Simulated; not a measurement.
**Molecular dynamics of C2H8Cl2Si2**

Input:

```yaml
crystal:
  periodic: [false, false, false]
  atoms:
    - { symbol: C, position_ang: [-0.583867, -1.579369, 0.739851] }
    - { symbol: Si, position_ang: [-0.2649, -0.100679, -0.344572] }
    - { symbol: Si, position_ang: [1.907742, 0.18309, -0.90004] }
    - { symbol: Cl, position_ang: [-1.396213, -0.351843, -2.09703] }
    - { symbol: C, position_ang: [-0.935682, 1.452178, 0.485663] }
    - { symbol: Cl, position_ang: [-2.626569, 1.259182, 1.124792] }
    - { symbol: H, position_ang: [-1.638617, -1.678387, 0.960308] }
    - { symbol: H, position_ang: [-0.253323, -2.492879, 0.262844] }
    - { symbol: H, position_ang: [-0.053565, -1.482338, 1.679173] }
    - { symbol: H, position_ang: [2.661564, 0.379507, 0.290913] }
    - { symbol: H, position_ang: [2.391525, -0.972002, -1.573286] }
    - { symbol: H, position_ang: [2.056635, 1.32395, -1.735733] }
    - { symbol: H, position_ang: [-0.318321, 1.734535, 1.336277] }
    - { symbol: H, position_ang: [-0.959408, 2.295855, -0.200259] }
basis:
  gaussian: { orbitals: STO-3G }
hamiltonian:
  xc: hf
md:
  timestep: 0.25
  n_steps: 500
  ensemble: nvt_langevin
  temperature: 500.0
  initial_velocities: maxwell_boltzmann
  seed: 261776
  friction: 0.02
```

Launched with:

```bash
$ dft run input.yaml --threads 1 --pin off --max-ram 2048MiB --backend cpu --events-out ev --progress --plain --runs-dir out
```

It starts from a relaxed structure.

Output, in part (step lines, the closing report, with atoms numbered from 0):

```
md step     0: t =     0.00 fs  T =   464.3 K  F+E_penalty+E_count = -42448.61784736 eV  E_kin = 0.840190 eV  (28 SCF iters)
md step     1: t =     0.25 fs  T =   488.2 K  F+E_penalty+E_count = -42448.60854146 eV  E_kin = 0.883414 eV  (22 SCF iters)
md step     2: t =     0.50 fs  T =   455.0 K  F+E_penalty+E_count = -42448.58112987 eV  E_kin = 0.823392 eV  (22 SCF iters)
md step     3: t =     0.75 fs  T =   418.6 K  F+E_penalty+E_count = -42448.53947306 eV  E_kin = 0.757595 eV  (22 SCF iters)
md step     4: t =     1.00 fs  T =   381.6 K  F+E_penalty+E_count = -42448.48806695 eV  E_kin = 0.690485 eV  (22 SCF iters)
md step     5: t =     1.25 fs  T =   349.6 K  F+E_penalty+E_count = -42448.43163830 eV  E_kin = 0.632561 eV  (22 SCF iters)
md step     6: t =     1.50 fs  T =   338.1 K  F+E_penalty+E_count = -42448.37596281 eV  E_kin = 0.611844 eV  (22 SCF iters)
md step     7: t =     1.75 fs  T =   308.6 K  F+E_penalty+E_count = -42448.32583965 eV  E_kin = 0.558525 eV  (22 SCF iters)
[... lines left out ...]
md step   497: t =   124.25 fs  T =   434.7 K  F+E_penalty+E_count = -42447.85755275 eV  E_kin = 0.786721 eV  (22 SCF iters)
md step   498: t =   124.50 fs  T =   398.8 K  F+E_penalty+E_count = -42447.82164399 eV  E_kin = 0.721637 eV  (22 SCF iters)
md step   499: t =   124.75 fs  T =   367.2 K  F+E_penalty+E_count = -42447.78916963 eV  E_kin = 0.664548 eV  (22 SCF iters)
md step   500: t =   125.00 fs  T =   358.6 K  F+E_penalty+E_count = -42447.76577772 eV  E_kin = 0.649025 eV  (43 SCF iters)
Total energy: -42447.76577772 eV, -1559.9266202023 hartree
Atom 0 at    -0.641989    -1.666561     0.636435 Å, force     3.501569     0.555168    -2.243190 eV/Å
Atom 1 at    -0.159540    -0.102198    -0.341233 Å, force    -0.548561     0.475354     2.595770 eV/Å
Atom 2 at     1.947582     0.546601    -0.930247 Å, force    -0.044551    -2.746296     2.461300 eV/Å
Atom 3 at    -1.356468    -0.206829    -2.026863 Å, force    -0.343896     0.152104    -0.727703 eV/Å
Atom 4 at    -0.789058     1.404010     0.692099 Å, force    -0.115112     1.910876    -0.751722 eV/Å
Atom 5 at    -2.600889     1.463014     0.982190 Å, force    -0.113353    -0.076360    -0.662472 eV/Å
Atom 6 at    -1.657653    -1.714180     0.788933 Å, force    -2.986412     0.029543    -0.014677 eV/Å
Atom 7 at    -0.331281    -2.519882    -0.000472 Å, force    -0.210122     0.446622     1.456098 eV/Å
Atom 8 at    -0.207374    -1.637648     1.618867 Å, force     0.706776    -0.564758     0.097489 eV/Å
Atom 9 at     2.818870     0.411251     0.249363 Å, force    -0.736771     0.454754    -1.151779 eV/Å
Atom 10 at     2.360519    -0.359803    -1.903481 Å, force     0.558259    -0.416827    -0.738534 eV/Å
Atom 11 at     1.845955     1.802335    -1.440985 Å, force     0.085278     2.021393    -0.619138 eV/Å
Atom 12 at    -0.502401     1.585728     1.744090 Å, force     1.194880    -0.778665    -1.039557 eV/Å
Atom 13 at    -0.491838     2.333176     0.095309 Å, force    -0.947983    -1.462907     1.338114 eV/Å
Dipole moment:     1.132962    -0.064589     0.295851 e Å
```

The steps, from the saved trajectory:

```csv
time (fs),T (K),potential energy less start (eV)
0.0,464,0.000
4.0,384,0.258
8.0,339,0.349
12.0,323,0.513
16.0,305,0.459
20.0,317,0.355
24.0,365,0.382
28.0,268,0.553
32.0,299,0.547
36.0,355,0.549
40.0,364,0.518
44.0,322,0.498
48.0,259,0.612
52.0,381,0.501
56.0,339,0.593
60.0,376,0.577
64.0,499,0.501
68.0,463,0.397
72.0,352,0.611
76.0,321,0.671
80.0,386,0.587
84.0,388,0.608
88.0,463,0.503
92.0,502,0.588
96.0,462,0.506
100.0,460,0.503
104.0,336,0.741
108.0,361,0.704
112.0,326,0.775
116.0,380,0.754
120.0,396,0.740
124.0,433,0.729
```

All steps were run. The mean temperature of the second half is 20 % below the set value. A run of 0.12 ps of so small a system gives no equilibrium averages. Limits of this set-up: minimal basis.

The same pairs are bonded in the first frame and the last. Pairs count as bonded within 1.25 times the sum of covalent radii (0.12 Å more for H–H).

Last frame:

```xyz
14
Properties=species:S:1:pos:R:3
C -0.642 -1.667 0.636
Si -0.160 -0.102 -0.341
Si 1.948 0.547 -0.930
Cl -1.357 -0.207 -2.027
C -0.789 1.404 0.692
Cl -2.601 1.463 0.982
H -1.658 -1.714 0.789
H -0.331 -2.520 -0.001
H -0.207 -1.638 1.619
H 2.819 0.411 0.249
H 2.361 -0.360 -1.903
H 1.846 1.802 -1.441
H -0.502 1.586 1.744
H -0.492 2.333 0.095
```

The run took 13 min on 1 thread of Arm Neoverse V1 (shared host), peak memory 0.25 GiB.
